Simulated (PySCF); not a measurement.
Precursor series metal swap MX4 CH3. Isolated molecules, 0 K electronic values unless said otherwise. One relaxed conformer stands for each flexible species; it need not be the lowest.

The HOMO from two functionals at the same geometries (TPSS-D3(BJ)/def2-SVP), both in PySCF: PBE-D3(BJ)/def2-TZVP and B3LYP-D3(BJ)/def2-TZVP. B3LYP has the VWN-RPA correlation part, as in Gaussian. 

```csv
species,PBE-D3(BJ)/def2-TZVP (eV)
M = Zr ([Zr(CH3)4]),-6.11
M = Hf ([Hf(CH3)4]),-6.08
"M = Nb, oxo ([Nb(=O)(CH3)3])",-6.72
"M = Ta, oxo ([Ta(=O)(CH3)3])",-6.75
"M = Mo, dioxo ([Mo(=O)2(CH3)2])",-7.26
"M = W, dioxo ([W(=O)2(CH3)2])",-7.23
```

Task: What does B3LYP-D3(BJ)/def2-TZVP give for each?

Result: 
- M = Zr ([Zr(CH3)4]): -7.19
- M = Hf ([Hf(CH3)4]): -7.16
- M = Nb, oxo ([Nb(=O)(CH3)3]): -7.85
- M = Ta, oxo ([Ta(=O)(CH3)3]): -7.88
- M = Mo, dioxo ([Mo(=O)2(CH3)2]): -8.41
- M = W, dioxo ([W(=O)2(CH3)2]): -8.48
Over these rows, drawn at random from the members with no instability flagged (it was tested for open shells, ions and some series alone), PBE minus B3LYP-D3(BJ): mean +1.14 eV, from +1.08 eV to +1.25 eV.
